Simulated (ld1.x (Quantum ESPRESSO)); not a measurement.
**Scattering properties, TM potential for U**

```json
{"Element": "uranium (U)", "Generator": "ld1.x (Quantum ESPRESSO) 7.5", "Type": "norm-conserving Troullier–Martins (Kleinman–Bylander form)", "Functional": "PBE", "Relativity": "fully relativistic", "Frozen core": "[Xe] 4f14 5d10", "Valence charge": "14", "Reference configuration": "5f3 6s2 6p6 6d1 7s1.5 7p0.5", "Partial waves": "6s (bound): rc 1.40 bohr; 6p (bound): rc 3.00 bohr; 6d (bound): rc 4.20 bohr; 5f (bound): rc 1.55 bohr", "Local potential": "all-electron potential smoothed inside 3.90 bohr (lloc = -1)", "Core correction": "none"}
```

Open shells are filled in proportion to 2j + 1 (rel_dist='average').

Occupied shells without a wave of their own: 7p, 7s. They enter only through the test configuration that unscreens the potential.

The phase is arctan(r·u′/u) with u = r·R(r), unwrapped; energies in Ry, scanned from -6 to 5 Ry. A pole is an energy at which the radial function vanishes at the test radius. The pseudo phase is shifted by a multiple of π to meet the all-electron one at the reference energy, and phase errors are pseudo minus all-electron; the curves can meet again beyond the range given. Levels narrower than the energy grid can be missing from the lists of poles.

Problem. For each channel, where are the poles, and over which energies does the pseudopotential scatter like the atom?

Solution.

```json
{"channel": "s", "radius (bohr)": "4.52", "reference energy (Ry)": "-3.55", "poles, all-electron": "0.12, 3.07", "poles, pseudo": "0.31, 2.69", "unbroken range about the reference energy with phases within 0.05 rad": "below -0.7", "phase error 1 Ry above the reference energy (rad)": "+0.000"}
{"channel": "p1/2", "radius (bohr)": "4.52", "reference energy (Ry)": "-2.25", "poles, all-electron": "0.64, 3.75", "poles, pseudo": "0.82, 4.08", "unbroken range about the reference energy with phases within 0.05 rad": "below -0.4", "phase error 1 Ry above the reference energy (rad)": "+0.002"}
{"channel": "p3/2", "radius (bohr)": "4.52", "reference energy (Ry)": "-1.60", "poles, all-electron": "-1.58, 0.97, 4.28", "poles, pseudo": "-1.58, 1.07, 4.30", "unbroken range about the reference energy with phases within 0.05 rad": "below -0.2", "phase error 1 Ry above the reference energy (rad)": "+0.006"}
{"channel": "d3/2", "radius (bohr)": "4.52", "reference energy (Ry)": "-0.23", "poles, all-electron": "-0.07, 2.11", "poles, pseudo": "-0.07, 2.26", "unbroken range about the reference energy with phases within 0.05 rad": "below 0.6", "phase error 1 Ry above the reference energy (rad)": "+0.150"}
{"channel": "d5/2", "radius (bohr)": "4.52", "reference energy (Ry)": "-0.20", "poles, all-electron": "-0.01, 2.20", "poles, pseudo": "-0.01, 2.33", "unbroken range about the reference energy with phases within 0.05 rad": "below 0.7", "phase error 1 Ry above the reference energy (rad)": "+0.105"}
{"channel": "f5/2", "radius (bohr)": "4.52", "reference energy (Ry)": "-0.32", "poles, all-electron": "-0.31, 1.51, 4.19", "poles, pseudo": "-0.31, 1.78", "unbroken range about the reference energy with phases within 0.05 rad": "below 0.3", "phase error 1 Ry above the reference energy (rad)": "+0.387"}
{"channel": "f7/2", "radius (bohr)": "4.52", "reference energy (Ry)": "-0.26", "poles, all-electron": "-0.24, 1.54, 4.23", "poles, pseudo": "-0.24, 1.81", "unbroken range about the reference energy with phases within 0.05 rad": "below 0.3", "phase error 1 Ry above the reference energy (rad)": "+0.355"}
```

An occupied level of the Bessel-basis test differs from the generator's by 0.04 Ry, so cutoffs and ghosts were not judged. The potential misses its own reference levels by up to 0.8 eV.

Phases in the s channel:

```tsv
E (Ry)	all-electron	pseudo
-6.00	1.477	1.477
-5.74	1.475	1.475
-5.48	1.472	1.472
-5.22	1.470	1.470
-4.96	1.467	1.467
-4.70	1.463	1.463
-4.44	1.460	1.460
-4.18	1.456	1.456
-3.92	1.452	1.452
-3.66	1.446	1.446
-3.40	1.442	1.442
-3.14	1.436	1.436
-2.88	1.428	1.428
-2.62	1.420	1.420
-2.36	1.409	1.409
-2.10	1.396	1.397
-1.84	1.379	1.380
-1.58	1.356	1.358
-1.32	1.322	1.325
-1.06	1.263	1.272
-0.80	1.133	1.165
-0.54	0.584	0.829
-0.28	-1.129	-0.703
-0.02	-1.495	-1.377
0.24	-1.616	-1.544
0.50	-1.698	-1.633
0.76	-1.788	-1.709
1.02	-1.944	-1.811
1.28	-2.421	-2.045
1.54	-3.842	-3.201
1.80	-4.376	-4.320
2.06	-4.533	-4.543
2.32	-4.608	-4.635
2.58	-4.654	-4.692
2.84	-4.688	-4.740
3.10	-4.715	-4.795
3.36	-4.740	-4.887
3.62	-4.765	-5.210
3.88	-4.794	-7.246
4.14	-4.831	-7.657
4.40	-4.887	-7.752
4.66	-4.994	-7.798
4.92	-5.320	-7.828
```

Run time: the run behind this took 4.6 s (wall time) on one thread (processor not recorded).
